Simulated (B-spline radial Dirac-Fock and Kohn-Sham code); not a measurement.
**Rf⁺: L2-M45M45 lines in intermediate coupling**

System: rutherfordium as Rf⁺ in the configuration 1s2 2s2 2p6 3s2 3p6 3d10 4s2 4p6 4d10 4f14 5s2 5p6 5d10 5f14 6s2 6p6 6d1 7s2 (predicted ground configuration).

Method: Dirac-Fock (average of configuration) total-energy differences with a finite nucleus, the Breit interaction including its frequency dependence, and self-energy and vacuum-polarisation corrections. Computed with a radial B-spline solver. The two-hole levels come from diagonalising the Coulomb interaction among the jj configurations; intensities are independent-particle Coulomb rates. Kinetic energies are from the vacuum level. Correlation energy is missing from these numbers. Open outer shells are spectators and are not coupled to the holes.

| kinetic energy (eV) | J | leading jj holes (weight) | leading LS term (weight) | intensity (%) |
| --- | --- | --- | --- | --- |
| 19151.9 | 0 | M4M4 (1.00) | ³P0 (0.56) | 1.6 |
| 19187.1 | 2 | M4M4 (1.00) | ³F2 (0.65) | 18.2 |
| 19488.1 | 4 | M4M5 (1.00) | ¹G4 (0.83) | 67.3 |
| 19489.1 | 1 | M4M5 (1.00) | ³P1 (1.00) | 1.0 |
| 19495.9 | 2 | M4M5 (1.00) | ³P2 (0.51) | 1.3 |
| 19510.4 | 3 | M4M5 (1.00) | ³F3 (1.00) | 8.3 |
| 19777.8 | 0 | M5M5 (1.00) | ¹S0 (0.56) | 0.1 |
| 19808.3 | 2 | M5M5 (1.00) | ¹D2 (0.48) | 1.5 |
| 19820.8 | 4 | M5M5 (1.00) | ³F4 (0.83) | 0.8 |

The strongest line, by its leading LS label ¹G4, lies at 19488.1 eV. The mean weight of the leading component is 1.00 in jj and 0.71 in LS coupling, so jj labels describe these levels better.
